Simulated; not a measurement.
Q: The table gives one normalised radial function P(r) = r R(r) of Lv in [Rn] 5f14 6d10 7s1.75 7p4.25 (r in bohr). Calculated with a radial shooting solver on a logarithmic mesh with Libxc functionals: scalar-relativistic Kohn-Sham, OLYP, spin-polarised, spherical densities, finite nucleus; open shells are filled with parallel spins first (spin-orbit coupling, left out, can overturn this in heavy ions); Fermi nuclear charge, rms radius 6.12 fm (estimated from 0.836 A^(1/3) + 0.57 fm).

r,P
0.0005966,0.0011
0.0008216,0.0018
0.001131,0.0029
0.001558,0.0047
0.002146,0.0074
0.002955,0.0118
0.00407,0.0183
0.005604,0.0279
0.007718,0.0410
0.01063,0.0572
0.01464,0.0734
0.02016,0.0820
0.02776,0.0702
0.03823,0.0252
0.05264,-0.0484
0.07308,-0.1072
0.1006,-0.0734
0.1386,0.0615
0.1909,0.1487
0.2628,0.0176
0.362,-0.1899
0.4985,-0.1093
0.6865,0.2141
0.9453,0.2907
1.302,-0.0608
1.793,-0.4970
2.469,-0.6686
3.4,-0.5363
4.682,-0.2844
6.448,-0.1073
8.88,-0.0257

Which n and l does it have? It may be an empty orbital.

A: n = 7, l = 1: the number of nodes gives n - l - 1 = 5, the rise at small r (about r^(l+1), flatter next to the nucleus through relativity) gives l, and the extent must fit the shell. The curve is that of 7p up; the table hardly tells the two spins apart. 7p up: eigenvalue -5.662 eV, 5 radial nodes at r = 0.0430, 0.122, 0.269, 0.558, 1.25 bohr, <r> = 2.96 bohr, 90 % of the charge inside 4.40 bohr.

The run behind this took 0.48 s on one thread (processor not recorded).
